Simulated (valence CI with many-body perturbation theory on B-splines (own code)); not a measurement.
The numbers below are computed, except where a source is named.
Level structure of Cf¹⁷⁺

Method: relativistic CI+MBPT: three valence electrons over a frozen Dirac-Fock core [Xe] 4f14 5d10, radial functions for each j: 7 s, 7 p, 7 d, 7 f, 4 g, 2 h, with the one-electron correlation potential Σ1 (screened to all orders), the two-electron term Σ2, the three-electron term Σ3, Breit, model QED; selected single and double excitations, second order for the rest, scaled by the run's own slope (own B-spline code, finite nucleus).

No measured spectrum was set against this ion. As an estimate, terms of the open shell hold to a few per cent of their energy, and close levels can change places; configurations with another count of f electrons can be misplaced by thousands of cm⁻¹.

Levels 46 to 90 of 191, with energies above the lowest level, (5f5/2 6s^2) J=5/2. "Leading %" is the weight of the configuration and term that name the level; weights of strongly mixed levels are sums over their largest components and can fall short. In the jj column 3d3/2^4 stands for four electrons in 3d with j = 3/2.

| No. | Configuration | Term | J | E (cm⁻¹) | Leading % | Second component | g | Leading jj |
| --- | --- | --- | --- | --- | --- | --- | --- | --- |
| 46 | 5f 6s 6p | 4G | 9/2 | 442550 | 53 | 33 % 5f 6s 6p 4F | 1.215 | 5f5/2 6s 6p3/2 (72 %) |
| 47 | 5f3 | 2G° | 9/2 | 444760 | 32 | 25 % 5f3 2H° | 1.012 | 5f5/2^2 5f7/2 (84 %) |
| 48 | 5f 6s 6p | 4D | 1/2 | 445310 | 100 |  | -0.004 | 5f5/2 6s 6p3/2 (100 %) |
| 49 | 5f3 | 4I° | 13/2 | 446470 | 76 | 20 % 5f3 2K° | 1.070 | 5f5/2^2 5f7/2 (59 %) |
| 50 | 5f3 | 4S° | 3/2 | 447620 | 43 | 26 % 5f3 4F° | 1.384 | 5f5/2^2 5f7/2 (88 %) |
| 51 | 5f3 | 4F° | 5/2 | 447920 | 62 | 14 % 5f3 2D° | 0.989 | 5f5/2^2 5f7/2 (73 %) |
| 52 | 5f3 | 2G° | 7/2 | 450460 | 44 | 29 % 5f3 4F° | 1.018 | 5f5/2^2 5f7/2 (85 %) |
| 53 | 5f2 6p | 4H° | 7/2 | 452230 | 37 | 36 % 5f2 6p 2G° | 0.844 | 5f5/2^2 6p1/2 (92 %) |
| 54 | 5f2 6p | 4G° | 5/2 | 455730 | 30 | 28 % 5f3 4G° | 0.744 | 5f5/2^2 6p1/2 (55 %) |
| 55 | 5f3 | 4I° | 15/2 | 455870 | 57 | 34 % 5f3 2K° | 1.129 | 5f5/2^2 5f7/2 (52 %) |
| 56 | 6s 6p2 | 4P | 3/2 | 457360 | 85 | 8 % 6s 6p2 2D | 1.615 | 6s 6p1/2 6p3/2 (94 %) |
| 57 | 5f 6s 6p | 4G | 11/2 | 457410 | 100 |  | 1.272 | 5f7/2 6s 6p3/2 (100 %) |
| 58 | 5f3 | 4G° | 7/2 | 457600 | 56 | 29 % 5f3 4F° | 1.078 | 5f5/2^2 5f7/2 (81 %) |
| 59 | 5f3 | 2H° | 11/2 | 458010 | 29 | 19 % 5f3 2I° | 1.046 | 5f5/2^2 5f7/2 (44 %) |
| 60 | 5f3 | 4F° | 3/2 | 458630 | 27 | 20 % 5f2 6p 2D° | 0.759 | 5f5/2^2 6p1/2 (42 %) |
| 61 | 5f 6s 6p | 2F | 7/2 | 459870 | 42 | 30 % 5f 6s 6p 4D | 1.213 | 5f7/2 6s 6p3/2 (98 %) |
| 62 | 5f 6s 6p | 2F | 5/2 | 460850 | 51 | 35 % 5f 6s 6p 4D | 1.030 | 5f7/2 6s 6p3/2 (58 %) |
| 63 | 5f3 | 2K° | 13/2 | 462350 | 65 | 24 % 5f3 4I° | 0.985 | 5f5/2 5f7/2^2 (61 %) |
| 64 | 5f3 | 4F° | 9/2 | 462380 | 29 | 17 % 5f3 2H° | 1.117 | 5f5/2 5f7/2^2 (41 %) |
| 65 | 5f3 | 2D° | 5/2 | 463040 | 33 | 28 % 5f3 4D° | 1.118 | 5f5/2^2 5f7/2 (78 %) |
| 66 | 5f 6s 6p | 2G | 9/2 | 464450 | 69 | 31 % 5f 6s 6p 4F | 1.179 | 5f7/2 6s 6p3/2 (72 %) |
| 67 | 5f3 | 2P° | 1/2 | 464800 | 58 | 38 % 5f3 4D° | 0.435 | 5f5/2^2 5f7/2 (86 %) |
| 68 | 5f3 | 4F° | 9/2 | 466360 | 21 | 16 % 5f2 6p 4H° | 1.071 | 5f5/2 5f7/2 6p1/2 (59 %) |
| 69 | 5f2 6p | 4I° | 11/2 | 466800 | 33 | 18 % 5f2 6p 4H° | 1.063 | 5f5/2 5f7/2 6p1/2 (66 %) |
| 70 | 5f2 6p | 2G° | 7/2 | 469020 | 31 | 21 % 5f2 6p 4G° | 1.036 | 5f5/2 5f7/2 6p1/2 (86 %) |
| 71 | 5f3 | 4D° | 3/2 | 469090 | 39 | 18 % 5f3 2D° | 0.997 | 5f5/2^2 5f7/2 (40 %) |
| 72 | 6s 6p2 | 2D | 5/2 | 469740 | 24 | 23 % 5f 6s 6p 2F | 1.134 | 6s 6p1/2 6p3/2 (39 %) |
| 73 | 5f3 | 4G° | 9/2 | 470360 | 56 | 25 % 5f3 2H° | 1.085 | 5f5/2 5f7/2^2 (59 %) |
| 74 | 5f3 | 4F° | 7/2 | 470870 | 36 | 33 % 5f3 2G° | 1.052 | 5f5/2 5f7/2^2 (82 %) |
| 75 | 5f3 | 2D° | 3/2 | 471230 | 30 | 30 % 5f3 4S° | 1.265 | 5f5/2 5f7/2^2 (77 %) |
| 76 | 5f2 6p | 4F° | 5/2 | 471670 | 26 | 16 % 5f2 6p 4D° | 1.080 | 5f5/2 5f7/2 6p1/2 (78 %) |
| 77 | 5f 6s 6p | 2D | 3/2 | 471710 | 53 | 22 % 5f 6s 6p 4D | 0.913 | 5f7/2 6s 6p3/2 (55 %) |
| 78 | 5f3 | 2L° | 15/2 | 472060 | 54 | 33 % 5f3 4I° | 1.042 | 5f5/2^2 5f7/2 (46 %) |
| 79 | 5f3 | 2H° | 11/2 | 473500 | 64 | 24 % 5f3 2I° | 1.040 | 5f5/2 5f7/2^2 (54 %) |
| 80 | 5f3 | 4D° | 1/2 | 476050 | 36 | 32 % 5f2 6p 4D° | 0.292 | 5f5/2 5f7/2^2 (41 %) |
| 81 | 5f 6s 6p | 2G | 7/2 | 476140 | 70 | 12 % 5f 6s 6p 4G | 0.950 | 5f5/2 6s 6p3/2 (96 %) |
| 82 | 5f2 6p | 2H° | 9/2 | 476810 | 16 | 12 % 5f3 4G° | 1.077 | 5f5/2 5f7/2 6p1/2 (71 %) |
| 83 | 5f3 | 2D° | 5/2 | 476970 | 64 | 8 % 5f3 4F° | 1.104 | 5f5/2 5f7/2^2 (77 %) |
| 84 | 5f2 6p | 4G° | 7/2 | 478400 | 23 | 18 % 5f2 6p 2F° | 1.098 | 5f5/2 5f7/2 6p1/2 (78 %) |
| 85 | 5f3 | 2I° | 13/2 | 478670 | 32 | 24 % 5f2 6p 2I° | 1.097 | 5f7/2^2 6p1/2 (35 %) |
| 86 | 6s 6p2 | 2D | 5/2 | 482530 | 28 | 24 % 5f 6s 6p 2D | 1.201 | 6s 6p1/2 6p3/2 (49 %) |
| 87 | 5f3 | 4G° | 11/2 | 482620 | 51 | 23 % 5f3 2I° | 1.140 | 5f5/2 5f7/2^2 (77 %) |
| 88 | 5f3 | 4D° | 7/2 | 483410 | 63 | 9 % 5f3 2F° | 1.301 | 5f5/2 5f7/2^2 (54 %) |
| 89 | 5f3 | 2H° | 9/2 | 484060 | 44 | 23 % 5f3 4F° | 1.073 | 5f5/2 5f7/2^2 (42 %) |
| 90 | 5f2 6p | 4G° | 11/2 | 485810 | 46 | 23 % 5f2 6p 2H° | 1.184 | 5f7/2^2 6p1/2 (54 %) |

Where two levels of one J and parity lie close, their mixing, g and order are uncertain.

The calculation behind this took 95 s of wall time on one thread of Intel Xeon at 2.3 GHz. The host was shared with other jobs.
